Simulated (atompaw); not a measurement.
## PBE PAW (atompaw) dataset for Te, scalar-relativistic all-electron reference.

Input for atompaw 4.2.0.5:

```
Te 52
GGA-PBE scalarrelativistic loggrid 1500 logderivrange -5 5 251
5 5 4 0 0 0
5 1 3.5
0 0 0
c
c
c
c
v
c
c
c
v
c
v
2
2.00 1.75 1.90 1.65
y
1.5
n
y
0.2
n
y
-2.85
n
custom rrkj vanderbiltortho sinc
3 0.5 troulliermartins
1.90
1.90
2.00
2.00
1.30
2.00
PWSCFOUT
UPFDX 0.0125d0 UPFXMIN -7.d0 UPFZMESH 52.d0
END
```

Command:

```bash
atompaw < Te.input > Te.log
```

The program printed (summary file):

```
Completed calculations for Te (AE)

 Exchange-correlation type: GGA, Perdew-Burke-Ernzerhof

 Radial integration grid is logarithmic
 r0 =   1.6774151E-04 h =   8.7225585E-03   n =      1500 rmax =   8.0000000E+01

 Scalar relativistic calculation

 AEatom converged in  27 iterations
   nz     =  52.00
   delta  =       8.235919823067E-17

 All Electron Orbital energies:
  n  l      occupancy      energy
  1  0      2.0000000E+00 -2.3250328E+03
  2  0      2.0000000E+00 -3.5681405E+02
  3  0      2.0000000E+00 -7.1263700E+01
  4  0      2.0000000E+00 -1.2401282E+01
  5  0      2.0000000E+00 -1.4066387E+00
  2  1      6.0000000E+00 -3.2033317E+02
  3  1      6.0000000E+00 -5.9406458E+01
  4  1      6.0000000E+00 -8.7278085E+00
  5  1      3.5000000E+00 -7.1207618E-01
  3  2      1.0000000E+01 -4.1483140E+01
  4  2      1.0000000E+01 -3.3796094E+00

 Total energy
   Total                    :   -13588.67683184138150

 ---
 Completed calculations for Te (SC)

 Exchange-correlation type: GGA, Perdew-Burke-Ernzerhof

 Radial integration grid is logarithmic
 r0 =   1.6774151E-04 h =   8.7225585E-03   n =      1500 rmax =   8.0000000E+01

 Scalar relativistic calculation

 SCatom converged in   1 iterations
   nz     =  52.00
   delta  =       3.311317273492E-17

 Valence Electron Orbital energies:
  n  l      occupancy      energy
   5  0      2.0000000E+00 -1.4066387E+00
   5  1      3.5000000E+00 -7.1207618E-01
   4  2      1.0000000E+01 -3.3796094E+00

 Total energy
   Total                    :   -13588.67683184067391
   Valence                  :     -511.68592622213561

 PAW parameters:
       lmax =            2
         rc =    2.0158195794968972
        irc =         1078
   rc_shape =    1.7532171187566057
    rc_vloc =    1.9130255190976506
    rc_core =    1.6638130102330786
   Vloc: Norm-conserving Troullier-Martins with l= 3;e=   5.0000E-01
   Projector type: RRKJ pseudization + Vanderbilt ortho.
   Sinc^2 compensation charge shape zeroed at   1.7532E+00

 Number of basis functions     6
 No.   n  nodes  l      Energy         Cp coeff         Occ
  1    5    4    0   -0.1406639E+01  0.3403094E+02  0.2000000E+01
  2  999    5    0    0.1500000E+01  0.2379750E+00  0.0000000E+00
  3    5    3    1   -0.7120762E+00  0.3720263E+03  0.3500000E+01
  4  999    4    1    0.2000000E+00  0.9654214E+02  0.0000000E+00
  5    4    1    2   -0.3379609E+01 -0.7650363E+00  0.1000000E+02
  6  999    2    2   -0.2850000E+01 -0.2757082E+00  0.0000000E+00

 Eigenvalues of overlap operator (in the basis of projectors):
    1        1.00537070E-02
    2        1.49559327E-01
    3        6.15213284E-01
    4        6.00762256E+01
    5        1.16055991E+02
    6        1.26152086E+03

 Orbital leakage outside PAW augmentation regions
   orb  is_core?  %out_of_sphere
   1 0    T           0.00
   2 0    T          -0.00
   3 0    T           0.00
   4 0    T           0.04
   5 0    F          47.94
   2 1    T          -0.00
   3 1    T           0.00
   4 1    T           0.15
   5 1    F          70.17
   3 2    T           0.00
   4 2    F           1.77

 Summary of PAW energies
   Total valence energy     :   -511.68594415476281
   Smooth energy            :     54.72529353980445
   One center               :   -566.41123769456726
   Smooth kinetic           :     93.59103350660328
   Vloc energy              :    -50.38391853983936
   Smooth exch-corr         :    -19.28902776778906
   One-center xc            :   -331.49093561652529
```

Note: ghost states, extra bound levels that the all-electron valence spectrum of the same l lacks: s at -150.1 eV, d at -34.1 eV, p at -23.8 eV. A true bound ghost makes a file unfit for plane-wave use.

The run took about 3 s on one core of a shared server CPU.
